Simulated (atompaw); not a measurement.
## Pseudopotential generation for Al: PAW (atompaw), PBE, scalar-relativistic.

atompaw 4.2.0.5 was run on this input:

```
Al 13
GGA-PBE scalarrelativistic loggrid 1500 logderivrange -3 5 201
3 3 0 0 0 0
3 1 0.5
0 0 0
c
c
v
c
v
2
3.00 2.70 2.00 2.15
y
2.5
n
y
2.9
n
y
0.05
n
modrrkj vanderbiltortho sinc
bessel
0.85
3.00
3.00
3.00
3.00
PWSCFOUT
UPFDX 0.0125d0 UPFXMIN -7.d0 UPFZMESH 13.d0
END
```

Command:

```bash
atompaw < Al.input > Al.log
```

The program printed (summary file):

```
[... start of the log left out ...]
 Total energy
   Total                    :     -485.21608542359706
   Valence                  :      -39.07651716298368

 PAW parameters:
       lmax =            2
         rc =    3.0084966322953735
        irc =         1083
   rc_shape =    2.7159787949378997
    rc_vloc =    2.0140389085132249
    rc_core =    2.1618460066300975
   Vloc: truncated form - Vps(r)=A.sin(qr)/r for r<rc
   Projector type: modified RKKJ projectors + Vanderbilt ortho.
   Sinc^2 compensation charge shape zeroed at   2.7160E+00

 Number of basis functions     5
 No.   n  nodes  l      Energy         Cp coeff         Occ
  1    3    2    0   -0.8153933E+00 -0.2248548E-05  0.2000000E+01
  2  999    3    0    0.2500000E+01 -0.1023368E+00  0.0000000E+00
  3    3    1    1   -0.4190221E+00 -0.5243400E+03  0.5000000E+00
  4  999    2    1    0.2900000E+01 -0.4045539E+02  0.0000000E+00
  5  999    0    2    0.5000000E-01  0.1098356E+02  0.0000000E+00

 Eigenvalues of overlap operator (in the basis of projectors):
    1       -3.87021090E-01
    2        3.76002111E-01
    3        2.31629549E+00
    4        3.74420436E+00
    5        1.36651223E+03

The overlap operator has at least one negative eigenvalue!
It might be not positive definite...
Program is stopping.
This probably means that your projectors are too similar
or that your PAW basis is incomplete.
Advice: try to change your input parameters (f.i. : reference energies).
```

The run stopped because the overlap operator built from these waves and projectors is not positive definite.

The run took about 0.99 s on one core of a shared server CPU.
